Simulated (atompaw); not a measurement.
# Pseudopotential generation for Pt: PAW (atompaw), PBE, scalar-relativistic.

atompaw 4.2.0.5 input, output lines left out:

```
Pt 78
GGA-PBE scalarrelativistic loggrid 2001 logderivrange -9 5 351
6 6 5 4 0 0
6 0 1
6 1 0
5 2 9
0 0 0
c
c
c
c
v
v
c
c
c
v
v
c
c
v
v
3
2.35 2.20 1.60 2.30
n
n
y
0.2
n
y
-2.2
n
bloechl besselshape
4 0 troulliermartins
```

All-electron outer shells of the reference configuration (PBE, scalar-relativistic, ld1.x):

| shell | level (eV) | outermost node (bohr) | outermost maximum (bohr) |
| --- | --- | --- | --- |
| 4p | -519.93 | 0.22 | 0.41 |
| 4d | -306.83 | 0.20 | 0.42 |
| 5s | -101.82 | 0.49 | 0.87 |
| 4f | -70.08 | – | 0.38 |
| 5p | -56.02 | 0.53 | 0.98 |
| 5d | -6.14 | 0.57 | 1.26 |
| 6s | -5.66 | 1.14 | 2.38 |
| 6p | -0.84 | 1.36 | 3.69 |

**Question.** Does the generator finish with these settings?

**Answer.** Yes, a potential is produced.

**Question.** Estimate the cutoffs (Ry, on a coarse ladder) from which the occupation-weighted sum of valence levels, in a spherical-Bessel basis at the reference potential, stays within 10 and 1 mRy of its value at 400 Ry.

**Answer.** 100 Ry and 120 Ry.

**Question.** Does the potential have ghost states?

**Answer.** No extra level below or beside the all-electron valence levels (s, p, d, f tested).

**Question.** Is the overlap operator S = 1 + Σ q|β⟩⟨β| positive definite (Bessel basis up to 400 Ry)?

**Answer.** Yes: its lowest eigenvalue is 0.16 (s channel).

Run time: the atompaw run behind this took 9.6 s of wall time on one thread (processor not recorded).
